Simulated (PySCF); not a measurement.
C₂HCl₂, charge +1, singlet, at a GFN2-xTB geometry (a state made from the parent by changing its charge). Base run: PySCF with SVWN5/STO-3G.

Geometry (Å):
```xyz
5

Cl     2.1280    -0.1749     0.0318
C      0.6239     0.2013     0.0217
C     -0.5949     0.6030     0.0184
Cl    -2.0955    -0.2087    -0.0501
H     -0.7271     1.6954     0.0696
```
Charge +1, spin multiplicity 1.
All else is at PySCF's defaults.
Base energy -982.05476 Eh.

The base run was repeated with changes; each row names its change, and settings that it needs were set with it.

```tsv
change	ΔE vs base (µEh)	grid points	electrons on the grid
base	0.0	75808	46.00000
grids.atom_grid = (30, 110)	1641	12216	45.99988
grids.prune = dft.gen_grid.treutler_prune	0.6	69928	46.00000
grids.atom_grid = (150, 974)	-4.8	387064	46.00000
grids.level = 4	-4.8	130304	46.00000
grids.level = 7	-4.8	393848	46.00000
small_rho_cutoff = 0	0.0	75808	46.00000
grids.atom_grid = (75, 302)	-1.0	70376	46.00000
grids.becke_scheme = stratmann	-3.9	75808	46.00000
grids.prune = off	0.0	129840	46.00000
grids.level = 2	-1.1	51280	46.00000
```
